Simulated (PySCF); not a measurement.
Ligand series L-Ag-X. All species are isolated molecules in the gas phase. One relaxed conformer stands for each flexible species; it need not be the lowest. Multiplicities are imposed; where one is given, others were not computed.

These are PySCF with B3LYP-D3(BJ)/def2-TZVP // r2SCAN-D4/def2-SVP values and carry that method's errors. B3LYP has the VWN-RPA correlation part, as in Gaussian. 

```json
[
 {"species": "L = NH3, X = OH ([Ag(NH3)(OH)])", "mean distance from the central atom to its bonded neighbours (Å)": "2.052", "LUMO (eV)": "-1.15", "HOMO–LUMO gap (eV)": "4.55", "charge on the central atom (Mulliken) (e)": "0.31"},
 {"species": "L = CNH, X = H ([Ag(CNH)(H)])", "mean distance from the central atom to its bonded neighbours (Å)": "1.838", "LUMO (eV)": "-1.60", "HOMO–LUMO gap (eV)": "4.45", "charge on the central atom (Mulliken) (e)": "-0.08"},
 {"species": "L = CNH, X = CN ([Ag(CNH)(CN)])", "mean distance from the central atom to its bonded neighbours (Å)": "___", "LUMO (eV)": "___", "HOMO–LUMO gap (eV)": "5.39", "charge on the central atom (Mulliken) (e)": "___"},
 {"species": "L = C2H4, X = CH3", "mean distance from the central atom to its bonded neighbours (Å)": "2.235", "LUMO (eV)": "___", "HOMO–LUMO gap (eV)": "4.05", "charge on the central atom (Mulliken) (e)": "0.20"}
]
```

Question: What belongs in the gaps?

Answer: 
- L = CNH, X = CN ([Ag(CNH)(CN)]), mean distance from the central atom to its bonded neighbours (Å): 2.014
- L = CNH, X = CN ([Ag(CNH)(CN)]), LUMO (eV): -2.30
- L = CNH, X = CN ([Ag(CNH)(CN)]), charge on the central atom (Mulliken) (e): 0.11
- L = C2H4, X = CH3, LUMO (eV): -1.68
